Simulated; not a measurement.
Task: Numerical settings for neutral dubnium, [Rn] 5f14 6d3 7s2. Calculated with a radial shooting solver on a logarithmic mesh with Libxc functionals: scalar-relativistic Kohn-Sham, PBEsol, spin-polarised, spherical densities, finite nucleus; open shells are filled with parallel spins first (spin-orbit coupling, left out, can overturn this in heavy ions); Fermi nuclear charge, rms radius 5.96 fm (estimated from 0.836 A^(1/3) + 0.57 fm). The defaults (mesh step 0.008 in ln r, mesh end at 40 bohr or more with all orbitals vanishing there, Anderson mixing 0.5 over 9 steps, residual threshold near 1e-9 with the energy settled to 1e-9 hartree or 1e-11 of itself, here a cap of 74 iterations) give E = -39439.361 hartree and 6d at -3.493 eV in 15 iterations. Times are rough (one thread of a shared host). One setting is changed at a time: mesh step in ln r 0.2; mesh step in ln r 0.02; mesh step in ln r 0.012; mesh end (bohr) 400; mesh end (bohr) 20; residual threshold 1e-05; residual threshold 0.1; mixing 2.5; linear mixing, mixing 0.8; linear mixing, mixing 0.05; mixing history 3; iteration cap 3. Which runs fail to converge, and which converge to a wrong energy?

Result: Not converged within the cap: mesh step in ln r 0.2; linear mixing, mixing 0.8; linear mixing, mixing 0.05; iteration cap 3. No run marked as converged misses the energy by more than 1 mhartree.

Time and hardware: 13 timed runs behind this (4 unconverged or failed) lasted 0.02 to 6.4 s of wall time each (median 0.48 s), on one thread of Arm Neoverse N1. The machines were shared with other jobs, which can slow a run.
